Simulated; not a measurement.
Reactions of H₇NSeSi₂, SMILES `[SiH3]N[SiH2][SeH]`.

Calculated with an electronic-structure code (gas phase, PBE0-D4/def2-TZVP geometries, no zero-point term in ΔE). CCSD(T)/CBS adds triple-zeta CCSD(T) − MP2 to the extrapolated MP2 energy (def2 sets, frozen cores). This one scheme is used for every species. Functionals use def2-TZVPP. Open shells (•) are unrestricted, without spin–orbit coupling. For Br, Se outer-core shells are correlated without core-valence functions, which leaves a few kJ/mol of doubt a bond. Scalar relativity is left out up to krypton. Each species was taken in one conformer, which may not be the lowest. Close contacts that the SMILES don't draw, and that count in the energies: Se···Al 2.70 Å in `[AlH2][CH2][SiH2][SeH]`.

```tsv
reaction	MP2/CBS(def2) (eV)	PBE-D4 (eV)
`[SiH3]N[SiH2][SeH]` + `OCF` → `FCO[SiH2][SeH]` + `N[SiH3]`	-0.27	-0.24
`[SiH3]N[SiH2][SeH]` + `[AlH2][CH2][SiH3]` → `[AlH2][CH2][SiH2][SeH]` + `[SiH3]N[SiH3]`	-0.33	-0.36
`[SiH3]N[SiH2][SeH]` + `C=C(F)Cl` → `C=C(Cl)[SeH]` + `F[SiH2]N[SiH3]`	-1.34	-0.98
`[SiH3]N[SiH2][SeH]` + `B1[SiH2]S1` → `[SeH][SiH]1BS1` + `[SiH3]N[SiH3]`	0.04	0.05
`[SiH3]N[SiH2][SeH]` + `N[SiH](F)Br` → `[SiH3]N[SiH2]Br` + `N[SiH](F)[SeH]`	0.02	0.02
`[SiH3]N[SiH2][SeH]` → `[NH][SiH3]`• + `[SiH2][SeH]`•	5.35	4.64
`[SiH3]N[SiH2][SeH]` + HBr → `[SiH3]N[SiH2]Br` + H₂Se	-0.38	-0.33
`[SiH3]N[SiH2][SeH]` + `BN=C` → `C=NB[SeH]` + `[SiH3]N[SiH3]`	0.16	0.19
`[SiH3]N[SiH2][SeH]` + PH₃ → `P[SeH]` + `[SiH3]N[SiH3]`	0.62	0.57
`[SiH3]N[SiH2][SeH]` + `C=N[SiH2]Br` → `C=N[SiH2]N[SiH3]` + `[SeH][SiH2]Br`	0.00	-0.02
```

Q: Give the CCSD(T)/CBS values in the same order. (An estimate is asked.)

A: Computed: -0.27, -0.31, -1.24, 0.06, 0.01, 5.01, -0.38, 0.17, 0.60, -0.01 eV.

Largest T1 diagnostic: 0.017, for `B1[SiH2]S1`.

Wall times of runs on species here (2 to 13 atoms): PBE-D4/def2-TZVPP single point (26 runs), 0.55 to 3.6 s each on 2 to 4 threads; PBE0-D4/def2-TZVP vibrational analysis (24 runs), 3.5 s to 3.5 min each on 2 to 4 threads, plus one NVIDIA H100 GPU for one of the runs. They ran on various AMD EPYC, Arm Neoverse and Intel Xeon processors (where recorded). Some hosts and some GPUs were shared, and the program was a development build.
